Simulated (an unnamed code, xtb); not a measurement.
## Two isomers of C2H4AlO

Structure a is `C=[CH][Al][OH]`, a doublet and structure b is `C1[CH2][Al][O]1`, a doublet. Both are isolated molecules in the gas phase, relaxed with B3LYP-D3(BJ)/def2-SVP; each stands in its lowest conformer found.

a (Å):

```yaml
atoms:
  - { symbol: C, position_ang: [0.4819, 0.5670, 0.5254] }
  - { symbol: C, position_ang: [0.6720, 1.7526, -0.0762] }
  - { symbol: Al, position_ang: [-0.1853, 0.3816, 2.3648] }
  - { symbol: O, position_ang: [-0.3511, -1.2316, 2.9276] }
  - { symbol: H, position_ang: [-0.6631, -1.4948, 3.7988] }
  - { symbol: H, position_ang: [0.7153, -0.3414, -0.0512] }
  - { symbol: H, position_ang: [0.4632, 2.7038, 0.4303] }
  - { symbol: H, position_ang: [1.0454, 1.8421, -1.1048] }
```

b (Å):

```xyz
8

C     0.0806    3.7427   -0.2082
C    -0.0534    2.6457   -1.2911
Al    0.1910    1.4744    0.3514
O     0.2647    3.0788    1.0545
H    -0.8255    4.3749   -0.1666
H     0.9459    4.4003   -0.4116
H     0.7529    2.6145   -2.0384
H    -1.0313    2.5884   -1.7911
```

Task: Estimate E(b) − E(a) at the level CCSD(T)/def2-SVP.

Result: Calculated at CCSD(T)/def2-SVP: E(b) − E(a) = +0.355 eV, so structure a lies lower.

How the difference moves with the method:

```csv
level,geometry,E(b) − E(a) (eV),departure from the last row (eV),"job, with rough time for the two"
GFN2-xTB,GFN2-xTB,+0.257,−0.098,optimisation
HF/STO-3G,GFN2-xTB,−1.906,−2.261,"single point, 0.85 s"
r2SCAN-D4/def2-SVP,GFN2-xTB,+0.079,−0.276,"single point, 7.8 s"
B3LYP-D3(BJ)/def2-SVP,B3LYP-D3(BJ)/def2-SVP,+0.290,−0.065,"optimisation, 2.2 min"
HF/def2-SVP,B3LYP-D3(BJ)/def2-SVP,+0.606,+0.252,part of the CCSD(T) run
MP2/def2-SVP,B3LYP-D3(BJ)/def2-SVP,+0.248,−0.107,part of the CCSD(T) run
CCSD(T)/def2-SVP,B3LYP-D3(BJ)/def2-SVP,+0.355,,"single point, 31 s"
```

As drawn, b has 1 C–C, 1 C–O, 1 C–H in place of 1 C=C, 1 O–H. Structure a has no ring, b a 4-membered ring.

HF/STO-3G puts the two in the other order. The largest departure from CCSD(T)/def2-SVP is that of HF/STO-3G, 2.261 eV. MP2 in a larger basis moves the difference by +0.115 eV, a step that isn't added because spin contamination makes open-shell MP2 unreliable in this search.

With harmonic frequencies from B3LYP-D3(BJ)/def2-SVP (ideal gas, rigid rotor, one conformer each, 298.15 K, 1 atm): on the last row, ΔE + ΔZPE = +0.434, ΔH = +0.392, ΔG = +0.489 eV.

Open shells are spin-unrestricted, with notable spin contamination under HF/STO-3G. The correlated steps freeze 8 core orbitals. Run with the unnamed code, xtb 6.7.1; the last row on 2 threads of Intel(R) Xeon(R) Processor @ 2.50GHz (Skylake/Cascade Lake) on a shared host.

Wall times with 8 atoms in the input: unnamed code (12 runs), 0.36 s to 2.4 min each. They ran on 2 threads of Intel Xeon at 2.5 GHz (Skylake/Cascade Lake). Each time covers all that its run computed. The machines were shared with other jobs. The unnamed code was a development build.
